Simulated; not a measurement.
Results of a calculation; reference values are marked as such.
Correlation energies from several functionals, in hartree. Species: U12+ [Hg]; Gd3+ [Xe] 4f7; As3+ [Ar] 3d10 4s2; Mn2+ [Ar] 3d5. Code: a radial shooting solver on a logarithmic mesh with Libxc functionals. Model: non-relativistic Kohn-Sham, exchange-only PBE, spin-polarised, spherical densities, point nucleus. Every spin shell is full or empty, so the densities are truly spherical. Functionals are evaluated on that one density, not self-consistently.

functional     U12+     Gd3+     As3+      Mn2+
PW92        -8.9857  -6.1704  -2.8158   -1.9745
VWN5        -9.0209  -6.1969  -2.8290   -1.9845
PZ          -8.9991  -6.1632  -2.8126   -1.9632
Wigner      -4.3926  -3.2262  -1.6098   -1.1251
Chachiyo    -8.9016  -6.0884  -2.7757   -1.9363
LYP         -4.5474  -3.2243  -1.4963   -1.0325
P86         -5.8856  -3.9702  -1.6802   -1.1347
AM05        -8.4920  -5.7834  -2.5980   -1.8118
OP (B88)    -4.4838  -3.1508  -1.4454  -0.99629
TPSS        -5.2206  -3.5187  -1.4796   -1.0068
revTPSS     -5.2546  -3.5524  -1.5009   -1.0241
SCAN        -5.2398  -3.5438  -1.4884   -1.0008
r2SCAN      -5.2546  -3.5607  -1.4990   -1.0077
B95         -6.6532  -4.3596  -1.7970   -1.1899
Tao-Mo      -5.1176  -3.4229  -1.4111  -0.94600

Timing: 4 timed runs behind this took 0.22 to 0.41 s of wall time each, on one thread (processor not recorded).
